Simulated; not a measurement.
The numbers below are computed, except where a source is named.
All-electron atom: Rf+ in [Rn] 5f14 6d1 7s2. Code: a radial shooting solver on a logarithmic mesh with Libxc functionals. Model: scalar-relativistic Kohn-Sham, LDA (Slater exchange, Perdew-Wang correlation), spin-unpolarised, spherical densities, finite nucleus; Fermi nuclear charge, rms radius 5.95 fm (estimated from 0.836 A^(1/3) + 0.57 fm).

Unscreened Slater integrals over Kohn-Sham orbitals (eV).

\begin{tabular}{lr}
integral & value \\ \hline
F0(6d,6d) & 10.150 \\
F2(6d,6d) & 5.2424 \\
F4(6d,6d) & 3.4316 \\
F0(6d,7s) & 8.8691 \\
G2(6d,7s) & 3.6175 \\
F0(6d,5f) & 12.976 \\
F2(6d,5f) & 3.5657 \\
F4(6d,5f) & 1.7500 \\
G1(6d,5f) & 1.6064 \\
G3(6d,5f) & 1.2592 \\
G5(6d,5f) & 0.96325 \\
F0(6d,6p) & 12.223 \\
F2(6d,6p) & 5.4765 \\
G1(6d,6p) & 5.8088 \\
G3(6d,6p) & 3.6084 \\
F0(7s,7s) & 8.1459 \\
F0(7s,5f) & 10.356 \\
G3(7s,5f) & 0.49645 \\
F0(7s,6p) & 9.9333 \\
G1(7s,6p) & 1.1170 \\
F0(5f,5f) & 26.336 \\
F2(5f,5f) & 13.107 \\
F4(5f,5f) & 8.5958 \\
F6(5f,5f) & 6.3292 \\
F0(5f,6p) & 19.533 \\
F2(5f,6p) & 8.1575 \\
G2(5f,6p) & 4.7968 \\
G4(5f,6p) & 3.6116 \\
F0(6p,6p) & 16.865 \\
F2(6p,6p) & 9.2036 \\
\end{tabular}

Derived for the open shells (J is the average intra-shell exchange parameter used in DFT+U). 6d: Racah B = F2/49 - 5 F4/441 = 0.06808 eV, C = 35 F4/441 = 0.2723 eV, C/B = 4.00, F4/F2 = 0.655, J = (F2 + F4)/14 = 0.6196 eV.

Time and hardware: the run behind this took 1.4 s (wall time) on one thread (processor not recorded).
